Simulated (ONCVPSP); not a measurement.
**Building the ONCV potential for Bi (Z = 83) (PBE, fully relativistic).**

```json
{
 "Element": "Bi",
 "Generator": "ONCVPSP 4.0.1",
 "Type": "optimised norm-conserving Vanderbilt (ONCV)",
 "Functional": "PBE",
 "Relativity": "fully relativistic",
 "Frozen core": "[Xe] 4f14",
 "Valence charge": "15",
 "Reference configuration": "5d10 6s2 6p3",
 "Partial waves": "6s: rc 1.50 bohr, ncon 4, nbas 8, qcut 4.8 1/bohr, 1 projector; 6p: rc 2.30 bohr, ncon 3, nbas 6, qcut 3.3 1/bohr, 2 projectors, debl 3.4 Ha; 5d: rc 1.50 bohr, ncon 4, nbas 8, qcut 10.1 1/bohr, local",
 "Local potential": "the d channel",
 "Core correction": "Teter function, fcfact 2.25, rcfact 1.4"
}
```

Open shells are filled in proportion to 2j + 1.

All-electron outer shells of the reference configuration (PBE, scalar-relativistic, ld1.x):

| shell | level (eV) | outermost node (bohr) | outermost maximum (bohr) |
| --- | --- | --- | --- |
| 4f | -152.59 | – | 0.34 |
| 5p | -95.86 | 0.48 | 0.86 |
| 5d | -27.08 | 0.51 | 1.03 |
| 6s | -14.48 | 0.98 | 1.88 |
| 6p | -4.57 | 1.14 | 2.44 |

Problem. Is a potential produced?

Solution. No. ONCVPSP 4.0.1 stopped with "optimize: ERROR ps0norm > uunorm, code will stop": the continuity conditions at rc already need more norm inside rc than the all-electron wave has, so norm conservation cannot be met. It happened in the s channel.

Run time: the ONCVPSP run behind this lasted 0.31 s of wall time on one thread (processor not recorded).
